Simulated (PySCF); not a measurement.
**What settings do to a single point of La(mal)3**

The sound run of La(mal)3 (singlet) uses PySCF 2.14.0, RKS TPSS, La lcecp-1-SVP with ECP46, O def2-SVP, C def2-SVP, H def2-SVP; non-relativistic Hamiltonian with scalar-relativistic core potentials where named; density fitting; no spin-orbit coupling, grid (50, 194), threshold 1e-8 Eh and 55 cycles, at the relaxed geometry:

```xyz
25

La    0.0000    0.0000    0.0000
O     1.9865   -0.5141    1.3181
O     1.9865    0.5141   -1.3181
C     3.2492   -0.4521    1.1547
C     3.2492    0.4521   -1.1547
C     3.9178    0.0000    0.0000
H     3.8775   -0.7893    2.0073
H     3.8775    0.7893   -2.0073
H     5.0119    0.0000    0.0000
O    -0.5481    1.9774    1.3181
O    -1.4384    1.4633   -1.3181
C    -1.2331    3.0399    1.1547
C    -2.0161    2.5878   -1.1547
C    -1.9589    3.3929    0.0000
H    -1.2552    3.7527    2.0073
H    -2.6223    2.9634   -2.0073
H    -2.5059    4.3404    0.0000
O    -1.4384   -1.4633    1.3181
O    -0.5481   -1.9774   -1.3181
C    -2.0161   -2.5878    1.1547
C    -1.2331   -3.0399   -1.1547
C    -1.9589   -3.3929    0.0000
H    -2.6223   -2.9633    2.0073
H    -1.2552   -3.7527   -2.0073
H    -2.5059   -4.3404    0.0000
```

There La1 has a Mulliken charge of 1.33 e and the dipole about the centre of mass is 0.00 D. Each run below changes one thing and starts from free metal ions and neutral atoms unless it says otherwise; with 55 cycles, smearing, a level shift and second-order steps follow where DIIS fails, and their cycles count. Energy shifts count from the sound run. On f atoms grids over 110 angular points are at least (60, 302).

```
                                          change    outcome  cycles  energy shift (eV)  largest force component (eV/Å)  charge on La1 (e)  dipole about the centre of mass (D)
charge changed by +1, spin kept, limit 66 cycles    refused       –                  –                               –                  –                                    –
                                  grid (99, 590)  converged      11             0.0012                            0.01               1.33                                 0.00
```

Problem. One further run converged with energy shift (eV) 4.19, largest force component (eV/Å) 5.21, charge on La1 (e) 1.20, dipole about the centre of mass (D) 0.00. Which change was it?
A. threshold 0.0001
B. all coordinates × 0.94
C. C4 put 1.1 Å from La1, limit 63 cycles

Solution. B.

Problem. And the other changes listed?

Solution. 
| change | outcome | cycles | energy shift (eV) | largest force component (eV/Å) | charge on La1 (e) | dipole about the centre of mass (D) |
| --- | --- | --- | --- | --- | --- | --- |
| threshold 0.0001 | converged | 7 | 0.0001 | 0.02 | 1.33 | 0.00 |
| C4 put 1.1 Å from La1, limit 63 cycles | not converged | 63 | – | – | – | – |

Forces carry noise of the integration grid, about 0.01 to 0.03 eV/Å.

No frequency check is given that shows the relaxed geometry to be a minimum.

Run times: 6 of the runs behind this (PySCF; inputs of 25 atoms; 1 unconverged or failed) lasted 24 s to 6.5 min of wall time each (median 74 s), on 8 threads of Arm Neoverse V1. The hosts were shared with other jobs.
